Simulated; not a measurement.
Values are calculated unless marked as measured or tabulated.
Fr, configuration [Rn] 7s1. Code: a radial shooting solver on a logarithmic mesh with Libxc functionals. Model: Dirac Kohn-Sham, B86b exchange with PBE correlation, spin-unpolarised, spherical densities, point nucleus.

Normalised radial functions P(r) = r R(r) (large component), r in bohr:

```
   r/bohr * 6p3/2 (the largest magnitude, 0.733, reaches the edge; | marks zero)
0.0009489                             *
 0.001317                             *
 0.001829                             *
 0.002538                             *
 0.003524                             *
 0.004892                             |*
 0.006791                             |*
 0.009427                             |*
  0.01309                             | *
  0.01817                             |  *
  0.02522                             |   *
  0.03501                             |    *
  0.04899                             |  *
    0.068                             *
   0.0944                        *    |
    0.131                       *     |
   0.1819                            *|
   0.2525                             |      *
   0.3506                             |      *
   0.4866                         *   |
   0.6756               *             |
   0.9378                       *     |
    1.302                             |             *
    1.807                             |                          *
    2.529                             |                       *
    3.511                             |             *
    4.873                             |    *
    6.765                             |*
    9.391                             *
    13.04                             *
     18.1                             *
```

6p3/2: eigenvalue -11.013 eV, 4 radial nodes at r = 0.0667, 0.188, 0.440, 1.04 bohr, <r> = 2.35 bohr, 90 % of the charge inside 3.47 bohr.

Timing: the calculation behind this needed 0.27 s of wall time on one thread of Arm Neoverse N1. The host was shared with other jobs.
